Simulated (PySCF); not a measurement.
# At₂: mean field, correlation and small terms against distance

State: singlet, closed shell. RHF-based CCSD(T) in PySCF 2.14 with At cc-pVTZ-PP with ECP60 and At cc-pVQZ-PP with ECP60 (frozen core orbitals: 18; scalar-relativistic core potentials). Correlation energies are extrapolated as n⁻³ (n = 3, 4), Hartree–Fock as (n+1)·exp(−9√n). All energies in eV from At + At.

```
 R (Å)  HF/CBS  CCSD corr.      (T)   total
2.5100   0.437      -1.151  -0.1381  -0.852
2.6241  -0.140      -1.158  -0.1447  -1.442
2.7382  -0.411      -1.166  -0.1521  -1.729
2.8523  -0.473      -1.178  -0.1609  -1.813
2.9664  -0.397      -1.195  -0.1713  -1.764
3.1090  -0.179      -1.224  -0.1875  -1.591
3.2516   0.115      -1.265  -0.2082  -1.358
```

A fit to the total gives Re = 2.8587 Å, De = 1.813 eV, ωe = 159.3 cm⁻¹, Be = 0.01965 cm⁻¹ (masses 209.9871 and 209.9871 u).

Problem. At R = 2.8523 Å the CCSD correlation energy is -0.265058 hartree in the smaller basis and -0.301607 in the larger. Extrapolate it.

Solution. (4³·E4 − 3³·E3)/(4³ − 3³) = -0.32828 hartree; the larger basis holds 91.9 % of it.

The T1 diagnostic is 0.008. The open-shell atoms are computed with UHF. Spin–orbit coupling, excitations beyond (T) and corrections to the Born–Oppenheimer picture are left out, and spin–orbit coupling matters for open p, d or f shells this heavy.
